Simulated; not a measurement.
Harmonic frequencies (cm⁻¹) at PBE0-D4/def2-TZVP from the program: 21, 74, 135, 280, 306, 350, 359, 374, 530, 569, 638, 693, 699, 711, 747, 872, 881, 943, 976, 989, 1024, 1180, 1949, 1952, 2054, 2177, 2182, 2222, 2226, 3600.

Each molecule was computed in one conformer, which needn't be the lowest.

Task: Which molecule is it?
A. `[SiH3]N[SiH2][GaH2]`
B. `[SiH3][N]([SiH3])[GaH2]`
C. `BOC(Cl)OC#N`
D. `C=[C]([GaH2])OC`

Result: A.

Wall-clock times of runs on species here: PBE0-D4/def2-TZVP vibrational analysis (4 runs), 2.6 to 4 min each. They ran on 4 threads of various Arm Neoverse and Intel Xeon processors. Shared hosts; development build.
